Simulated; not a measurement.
Cf+, 97 electrons, occupied as [Rn] 5f10 7s1. Method: scalar-relativistic Kohn-Sham, LDA (Slater exchange, VWN5 correlation), spin-polarised, spherical densities, finite nucleus; open shells are filled with parallel spins first (spin-orbit coupling, left out, can overturn this in heavy ions); Fermi nuclear charge, rms radius 5.84 fm (estimated from 0.836 A^(1/3) + 0.57 fm); hard spherical wall at 5 bohr; computed with a radial shooting solver on a logarithmic mesh with Libxc functionals.

Normalised radial functions P(r) = r R(r), r in bohr:

r,6s up,6p up
0.001063,0.0864,0.0031
0.001429,0.1014,0.0049
0.001906,0.1164,0.0076
0.002543,0.1304,0.0119
0.003418,0.1412,0.0187
0.004559,0.1446,0.0287
0.00613,0.1354,0.0438
0.008176,0.1080,0.0646
0.01099,0.0555,0.0928
0.01466,-0.0203,0.1252
0.01971,-0.1134,0.1569
0.02629,-0.1909,0.1719
0.03506,-0.2098,0.1495
0.04714,-0.1203,0.0657
0.06288,0.0716,-0.0715
0.08454,0.2662,-0.2069
0.1128,0.2609,-0.2168
0.1516,-0.0395,-0.0213
0.2022,-0.3738,0.2515
0.2718,-0.2913,0.2973
0.3626,0.2466,-0.0403
0.4836,0.5933,-0.4329
0.6501,0.1598,-0.3566
0.8671,-0.6593,0.2183
1.166,-1.0635,0.7847
1.555,-0.8349,0.9015
2.091,-0.3940,0.6432
2.788,-0.1177,0.3161
3.749,-0.0190,0.0966
5,0.0000,0.0000

6s up: eigenvalue -62.468 eV, 5 radial nodes at r = 0.0137, 0.0571, 0.147, 0.322, 0.689 bohr, <r> = 1.30 bohr, 90 % of the charge inside 1.85 bohr. 6p up: eigenvalue -30.374 eV, 4 radial nodes at r = 0.0547, 0.155, 0.353, 0.788 bohr, <r> = 1.65 bohr, 90 % of the charge inside 2.41 bohr.

Run time: the calculation behind this needed 0.33 s on one thread (processor not recorded).
